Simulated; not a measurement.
Start from `C#C[Se]C` and change one atom or group to get `C#C[Se]BF`.

PBE0-D4/def2-TZVP geometries, multiplicity 1. Each molecule was computed in one conformer, which needn't be the lowest.

Scalar relativity is left out up to krypton.

```csv
property,`C#C[Se]C`
LUMO energy (B3LYP/def2-TZVPP) / eV,-0.61
LUMO energy (PBE/def2-TZVPP) / eV,-1.30
size of the dipole moment (ωB97M-V/def2-TZVPP) / D,1.48
HOMO–LUMO gap (ωB97M-V/def2-TZVPP) / eV,10.02
"ideal-gas entropy at 298 K and 1 bar (rigid rotor, harmonic PBE0-D4/def2-TZVP) / J/(mol·K)",317
LUMO energy (ωB97M-V/def2-TZVPP) / eV,1.56
```

What does the change do to each property? (An estimate is asked.)

The program gave:
```json
{"property": "LUMO energy (B3LYP/def2-TZVPP) / eV", "`C#C[Se]BF`": "-1.35", "shift": "-0.74"}
{"property": "LUMO energy (PBE/def2-TZVPP) / eV", "`C#C[Se]BF`": "-2.08", "shift": "-0.78"}
{"property": "size of the dipole moment (ωB97M-V/def2-TZVPP) / D", "`C#C[Se]BF`": "0.23", "shift": "-1.25"}
{"property": "HOMO–LUMO gap (ωB97M-V/def2-TZVPP) / eV", "`C#C[Se]BF`": "10.17", "shift": "0.15"}
{"property": "ideal-gas entropy at 298 K and 1 bar (rigid rotor, harmonic PBE0-D4/def2-TZVP) / J/(mol·K)", "`C#C[Se]BF`": "331", "shift": "14"}
{"property": "LUMO energy (ωB97M-V/def2-TZVPP) / eV", "`C#C[Se]BF`": "0.83", "shift": "-0.73"}
```

With PBE0 the HOMO falls by 0.91 eV and the LUMO falls by 0.78 eV, so the gap widens by about 0.13 eV. PBE moves the HOMO by -0.94 eV and ωB97M-V by -0.87 eV. The zero-point energy changes by -55.3 kJ/mol with -3 modes. Dipoles are sizes alone; their direction can turn.

B3LYP here is the variant with VWN-RPA as its local correlation; programs differ in this.

Spin–orbit coupling is left out; it splits and shifts lone-pair levels of the heavy atoms by tenths of an eV.

Positive LUMOs are unbound, so they and the gaps depend on the basis.

Wall-clock times of runs on species here (7 to 8 atoms): PBE0-D4/def2-TZVPP single point (2 runs), 3.5 to 3.9 s each; B97M-V/def2-TZVPP single point (2 runs), 10 to 11 s each; wB97M-V/def2-TZVPP single point (2 runs), 14 s each; PBE0-D4/def2-TZVP relaxation (2 runs), 24 to 41 s each; PBE0-D4/def2-TZVP vibrational analysis (2 runs), 2.3 to 2.8 min each. They ran on 2 threads of Arm Neoverse V1 or Intel Xeon Platinum 8259CL. The hosts were shared with other jobs. The program was a development build.
